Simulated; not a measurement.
Born–Oppenheimer molecular dynamics of C$_{2}$H$_{5}$AlO (9 atoms, charge 0, multiplicity 1). It goes on from the last frame of an earlier run, with new velocities.

Theory: RKS BLYP-D4/cc-pVDZ.

```yaml
ensemble: NVT, Nosé–Hoover chain
time_step: 0.5 fs
steps_asked: 100
set_temperature: 400 K
thermostat: time constant 50 fs, chain length 5
seed: 938901
```

First frame:

```xyz
9
Properties=species:S:1:pos:R:3
O -2.049 -0.499 0.476
C -1.091 0.053 0.994
C -0.038 0.655 0.124
Al 1.038 -0.616 -0.930
H -0.977 0.163 2.109
H -0.630 1.103 -0.685
H 0.583 1.431 0.617
H 0.913 -2.276 -0.781
H 2.143 -0.082 -1.917
```

(1) How far do the bonds stretch over the last three quarters of this one trajectory? (Pairs bonded in most of those frames.)

Answers

(1) 
```tsv
bond	mean (Å)	spread (Å)	shortest	longest
O1–C2	1.228	0.012	1.21	1.25
C2–C3	1.505	0.041	1.44	1.56
C2–H5	1.142	0.032	1.09	1.19
C3–Al4	2.046	0.042	1.96	2.09
C3–H6	1.114	0.033	1.06	1.17
C3–H7	1.111	0.005	1.10	1.12
Al4–H8	1.604	0.058	1.52	1.69
Al4–H9	1.610	0.052	1.53	1.69
```

Mean temperature of the second half: 288 K. The conserved energy stayed within 0.14 meV per atom of its start (net change 0.0098 meV per atom), so the integration is sound. The mean temperature of the second half is 28 % below the set value. A run of 0.05 ps of so small a system gives no equilibrium averages.

The run took 2.8 min on 1 thread of Arm Neoverse V1 (shared host), peak memory 0.11 GiB.
